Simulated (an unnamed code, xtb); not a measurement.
One start relaxed at several levels (xtb for GFN2-xTB, else the unnamed code in def2-SVP; the unnamed code runs unrestricted): C6H17SSi2 (intended: SMILES [CH2][Si](C)(C)S[Si](C)(C)C), reference geometry (rough xTB geometry).

```xyz
26

C      0.5657    -3.1636     1.1152
Si     0.0168    -1.4302     1.3841
C     -1.2814    -1.2177     2.7551
C      1.5038    -0.2759     1.6587
S     -1.0792    -0.9449    -0.4843
Si    -0.3204     0.8666    -1.4167
C     -0.7212     2.3781    -0.3240
C     -1.2938     0.9573    -3.0473
C      1.5479     0.7477    -1.7770
H     -0.0809    -4.0034     1.3083
H      1.4688    -3.4070     0.5837
H     -2.1697    -1.7984     2.5271
H     -0.8973    -1.5547     3.7130
H     -1.5879    -0.1804     2.8631
H      1.2424     0.7719     1.5551
H      2.2985    -0.4940     0.9540
H      1.9025    -0.4198     2.6575
H     -0.1986     2.3478     0.6275
H     -0.4419     3.3016    -0.8220
H     -1.7850     2.4263    -0.1096
H     -1.0551     0.1152    -3.6892
H     -2.3635     0.9336    -2.8652
H     -1.0661     1.8689    -3.5914
H      1.8382    -0.2722    -2.0109
H      1.8096     1.3680    -2.6288
H      2.1476     1.0791    -0.9358
```
Charge 0, spin multiplicity 2.

PBE started from a stationary point reached with GFN2-xTB; B3LYP (VWN5) started from a stationary point reached with GFN2-xTB. Saddle points are followed down their imaginary modes. Bonds are judged by distance (1.2 times the sum of covalent radii, 1.32 for bridging hydrogen, 1.5 where pieces are held stiffly; atoms across a flat four-ring of two O, N, S or halogen bridges, and doubly bridged s-block atoms, are not joined).

The multiplicity alone is fixed; the levels may sit in different spatial states.

```
level               first stationary point  lowering from it (kcal/mol)  final structure  point group  C–Si bonds (Å)  S–Si bonds (Å)   C–H bonds (Å)  lowest mode (cm⁻¹)  rough cost (core-s, shared machine)
------------  ----------------------------  ---------------------------  ---------------  -----------  --------------  --------------  --------------  ------------------  -----------------------------------
GFN2-xTB      first-order saddle, 27i cm⁻¹                          1.7       same bonds           C1  1.836 to 1.906  2.173 to 2.217  1.076 to 1.086                  41                                    -
PBE                                minimum                          0.0       same bonds           C1  1.857 to 1.894  2.186 to 2.193  1.104 to 1.111                  37      3000 (from a pre-relaxed start)
B3LYP (VWN5)                       minimum                          0.0       same bonds           C1               …               …               …                  27      6000 (from a pre-relaxed start)
```

**Question.** Estimate the withheld B3LYP (VWN5) entries.

**Answer.** 
- B3LYP (VWN5), C–Si bonds (Å): 1.856 to 1.890
- B3LYP (VWN5), S–Si bonds (Å): 2.184 to 2.189
- B3LYP (VWN5), C–H bonds (Å): 1.097 to 1.104

GFN2-xTB: This xTB method has no spin polarisation; the multiplicity only sets the occupations.
PBE: Another start of this set ends 0.37 kcal/mol lower at this level (same bonds; that end against this one: another conformation or arrangement; C1).
PBE, B3LYP (VWN5): At the end point <S²> = 0.75.
B3LYP (VWN5): Another start of this set ends 0.33 kcal/mol lower at this level (same bonds; that end against this one: another conformation or arrangement; C1).
